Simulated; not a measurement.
Ga(OMe)3 (C₃H₉GaO₃). The state is a triplet with charge 0. Geometry PBE-D4/def2-SVP, that of the neutral singlet; atoms count from 1.

```xyz
16

Ga    0.001   -0.001    0.000
O    -1.503   -0.337   -0.913
C    -2.025   -1.649   -1.046
H    -1.414   -2.430   -0.540
H    -2.098   -1.922   -2.123
H    -3.053   -1.695   -0.620
O     0.608    1.678    0.136
C    -0.064    2.772   -0.467
H    -0.995    2.486   -1.006
H     0.608    3.277   -1.197
H    -0.340    3.522    0.308
O     0.898   -1.343    0.774
C     2.089   -1.123    1.513
H     2.917   -1.734    1.087
H     1.948   -1.442    2.571
H     2.423   -0.061    1.523
```

At PBE0-D4/def2-TZVP a singlet of charge 0 lies 5.17 eV below the triplet at the same geometry.

**Question.** Estimate the Mulliken populations from the PBE0/def2-TZVP orbitals of the program.

**Answer.** 
```json
{"atom": "Ga1", "charge (e)": "0.15", "spin (α − β)": "0.78"}
{"atom": "O2", "charge (e)": "-0.10", "spin (α − β)": "0.47"}
{"atom": "C3", "charge (e)": "-0.26", "spin (α − β)": "0.04"}
{"atom": "H4", "charge (e)": "0.14", "spin (α − β)": "0.02"}
{"atom": "H5", "charge (e)": "0.15", "spin (α − β)": "0.05"}
{"atom": "H6", "charge (e)": "0.15", "spin (α − β)": "0.05"}
{"atom": "O7", "charge (e)": "-0.25", "spin (α − β)": "0.22"}
{"atom": "C8", "charge (e)": "-0.23", "spin (α − β)": "0.02"}
{"atom": "H9", "charge (e)": "0.11", "spin (α − β)": "0.02"}
{"atom": "H10", "charge (e)": "0.13", "spin (α − β)": "0.02"}
{"atom": "H11", "charge (e)": "0.13", "spin (α − β)": "0.02"}
{"atom": "O12", "charge (e)": "-0.26", "spin (α − β)": "0.20"}
{"atom": "C13", "charge (e)": "-0.24", "spin (α − β)": "0.03"}
{"atom": "H14", "charge (e)": "0.13", "spin (α − β)": "0.02"}
{"atom": "H15", "charge (e)": "0.13", "spin (α − β)": "0.02"}
{"atom": "H16", "charge (e)": "0.12", "spin (α − β)": "0.02"}
```
Mulliken values depend strongly on the basis.

**Question.** Where does the spin sit?

**Answer.** Summed by element: Ga 0.78, O 0.89, C 0.10, H 0.23, of 2 unpaired in all. Largest on single atoms: Ga1 0.78, O2 0.47, O7 0.22.

**Question.** And the Mayer bond orders between heavy atoms (over 0.3)?

**Answer.** Ga1–O2 0.65 (1.79 Å); Ga1–O7 0.79 (1.79 Å); Ga1–O12 0.79 (1.79 Å); O2–C3 1.00 (1.42 Å); O7–C8 1.00 (1.42 Å); O12–C13 1.00 (1.42 Å).
